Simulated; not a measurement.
Results of a calculation; reference values are marked as such.
Lr3+, 100 electrons, occupied as [Rn] 5f14. Level of theory: Dirac Kohn-Sham, HCTH/407, spin-unpolarised, spherical densities, point nucleus (a radial shooting solver on a logarithmic mesh with Libxc functionals).

X-ray form factor f0, the Fourier transform of the density (f0(0) = 100):

sin(theta)/lambda (1/angstrom),f0 (electrons)
0.05,99.162
0.1,96.770
0.15,93.149
0.2,88.727
0.25,83.929
0.3,79.097
0.4,70.150
0.5,62.651
0.6,56.532
0.8,47.282
1,40.603
1.25,34.339
1.5,29.332
2,21.559

Run time: the calculation behind this took 0.29 s of wall time on one thread of Arm Neoverse N1. The host was shared with other jobs, which can slow a run.
